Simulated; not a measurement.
Ionisation of the berkelium ion Bk72+, [Ar] 3d7, to [Ar] 3d6 as the strength of local exchange is varied. Method: non-relativistic Kohn-Sham, Slater X-alpha exchange (alpha = 2/3 is LDA exchange), no correlation, spin-polarised, spherical densities, point nucleus; open shells are filled with parallel spins first (spin-orbit coupling, left out, can overturn this in heavy ions); relativity is left out, which matters for an element this heavy; computed with a radial shooting solver on a logarithmic mesh with Libxc functionals.

| alpha | E(Bk72+) (hartree) | exchange (hartree) | IE (eV) | -e of the level emptied (eV) | <r> of it (bohr) |
|---|---|---|---|---|---|
| 0.634 | -23763.5453 | -245.3070 | 9041.2 | 8951.7 (3d) | 0.1260 |
| 0.658 | -23772.8326 | -254.6619 | 9048.6 | 8959.4 (3d) | 0.1260 |
| 0.667 | -23776.3160 | -258.1713 | 9051.4 | 8962.2 (3d) | 0.1260 |
| 0.7 | -23789.0915 | -271.0452 | 9061.7 | 8972.7 (3d) | 0.1259 |
| 0.761 | -23812.7193 | -294.8673 | 9080.8 | 8992.1 (3d) | 0.1258 |
| 0.907 | -23869.3369 | -352.0160 | 9126.4 | 9038.6 (3d) | 0.1255 |
| 0.973 | -23894.9617 | -377.9113 | 9147.1 | 9059.7 (3d) | 0.1254 |

NIST Atomic Spectra Database: 9050 +/- 70 eV (theoretical). The Delta-SCF value meets it near alpha = 0.66. Relativity is left out here, which matters for elements this heavy. Open shells are spherical and high-spin; term and fine-structure splittings are not resolved.

Time and hardware: 14 timed runs behind this took 0.11 to 0.12 s of wall time each (median 0.11 s), on one thread (processor not recorded).
